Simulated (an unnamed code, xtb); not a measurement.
Species: LaF₂, net charge 1, singlet state. SMILES: [La+]([F])[F]

Atoms: La1, F2, F3. Bonds: La1-F2, La1-F3.

Optimised bond lengths (Å) and angles (degrees) at several levels: GFN-FF with xtb; PBE0/def2-TZVP with the unnamed code; wB97X-V/def2-TZVP with the unnamed code.

```csv
coordinate,GFN-FF,PBE0/def2-TZVP,wB97X-V/def2-TZVP
La1-F2,2.237,2.052,2.060
F2-La1-F3,180.0,109.5,110.6
```
